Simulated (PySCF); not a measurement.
## NMR data sheet: 1,1,1-trifluoro-2-propanol

```
Formula                               : C3H5F3O
SMILES                                : C[C@H](O)C(F)(F)F
Point group of the computed structure : C1
Degrees of unsaturation               : 0
Carbon signals                        : 3
Proton signals                        : 3
```

Bonds (- single, = double, # triple, : aromatic): C1-C2 1.523 Å, C2-O3 1.398 Å, C2-C4 1.537 Å, C4-F5 1.340 Å, C4-F6 1.348 Å, C4-F7 1.335 Å. C1 carries H8, H9, H10; C2 carries H11; O3 carries H12. Stereochemistry as in C[C@H](O)C(F)(F)F.

Non-relativistic, a single conformation, fast rotation and ring inversion assumed for equivalent nuclei, no solvent. Structure optimised with GFN2-xTB; σ from GIAO-PBE0/pcSseg-1; PySCF 2.14.

Scale: 1H and 13C against TMS; CFCl3 for 19F; 17O vs H2O (reference shieldings calculated alike).

| carbon | δC, type | δH (multiplicity) | HMBC from (2–3 bonds) | span of the C tensor (ppm) |
| --- | --- | --- | --- | --- |
| C1 | 16.9, CH3 | 1.47 (d) | H11 | 33 |
| C2 | 73.0, CH | 4.27 (m) | H8/H9/H10 | 40 |
| C4 | 135.0, C | – | H11, H8/H9/H10 | 10 |

Other nuclei:
```json
{"atoms": "H12", "nucleus": "1H", "environment": "hydrogen on an alcohol oxygen", "δ (ppm)": "1.55", "σ (ppm)": "30.17"}
{"atoms": "F5/F6/F7", "nucleus": "19F", "environment": "fluorine of a CF3 group", "δ (ppm)": "-101.6", "σ (ppm)": "272.5"}
{"atoms": "O3", "nucleus": "17O", "environment": "alcohol oxygen", "δ (ppm)": "38.1", "σ (ppm)": "298.0"}
```

Carbon types of the structure: 1 × C, 1 × CH, 1 × CH3, leaving 1 H on heteroatoms. δC 135.0: CF3 carbon; 3 electronegative neighbours deshield it. δC 73.0: sp3 CH bonded to O; the inductive effect lowers its shielding. δC 16.9: methyl carbon; aliphatic region, no heteroatom directly attached. δH 4.27: hydrogen on an sp3 CH bonded to O; its carbon carries O, hence the downfield position. δH 1.55: hydrogen on an alcohol oxygen; exchangeable; this is the value without hydrogen bonding to other molecules.

OH/NH shifts are gas-phase values; hydrogen bonding in solution moves them, usually downfield. Splittings by 19F in the carbon and heteronuclear signals aren't shown, as no couplings were computed. Shifts are as computed. Against solution values, carbons near 30 ppm lie about +3 ppm off and those near 130 ppm about +5 ppm (rms about the fit 2.1 ppm; single classes can miss by 10 ppm). Of 1328 compounds with measured shifts, 309 miss one by over three times the rms of a fit or turn the order of signals round; such compounds aren't used in these exercises. Signals without a measured value on file couldn't be tested in this way; 1H shifts scatter by 0.2 ppm about their fit, and single ones miss by 0.5 ppm. Unscaled 19F shifts against computed CFCl3 carry errors that often reach 10 to 50 ppm. Experimental scales use liquid or dissolved standards, which lie at an offset from isolated H2O (liquid H2O: subtract about 36 ppm). Multiplicities follow the n + 1 count of equivalent neighbours, as no J values were calculated; m marks all less simple cases, F and P coupling included.

Cost: the PBE0/pcSseg-1 NMR shielding run behind this (12 atoms in its input) took 12 s on one thread of Arm Neoverse V1, with a peak memory of 0.69 GiB. The host was shared with other jobs.
